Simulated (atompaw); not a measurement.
## copper: PAW (atompaw) pseudisation with PBE, scalar-relativistic reference atom.

```
Element                 : Cu (Z = 29)
Generator               : atompaw 4.2.0.5
Type                    : PAW
Functional              : PBE
Relativity              : scalar-relativistic
Frozen core             : [Ne] 3s2
Valence charge          : 17
Reference configuration : 3p6 3d10 4s0 4p1
Partial waves           : 4s (bound, empty): rc 1.65 bohr; 4s channel at 0.05 Ry: rc 1.65 bohr; 3p (bound): rc 1.10 bohr; 4p (bound): rc 1.10 bohr; 3d (bound): rc 1.05 bohr; 3d channel at 0.1 Ry: rc 1.65 bohr
Local potential         : troulliermartins scheme with l = 3 at -0.5 Ry, radius 1.45 bohr
Core correction         : smooth core density matched at 0.95 bohr
Augmentation charge     : sinc compensation charge, radius 1.60 bohr; PAW radius 1.65 bohr; waves and projectors: custom rrkj vanderbiltortho
```

All-electron outer shells of the reference configuration (PBE, scalar-relativistic, ld1.x):

```tsv
shell	level (eV)	outermost node (bohr)	outermost maximum (bohr)
2p	-918.96	–	0.16
3s	-116.83	0.29	0.61
3p	-74.29	0.26	0.62
3d	-7.15	–	0.60
4s	-6.07	0.89	2.21
4p	-1.71	0.97	3.35
```

(1) Does this generation succeed?

## Answers

(1) No. atompaw 4.2.0.5 stopped with "atompaw: The overlap operator has at least one negative eigenvalue!": the overlap operator built from these waves and projectors is not positive definite.

The atompaw run behind this lasted 5.2 s of wall time on one thread (processor not recorded).
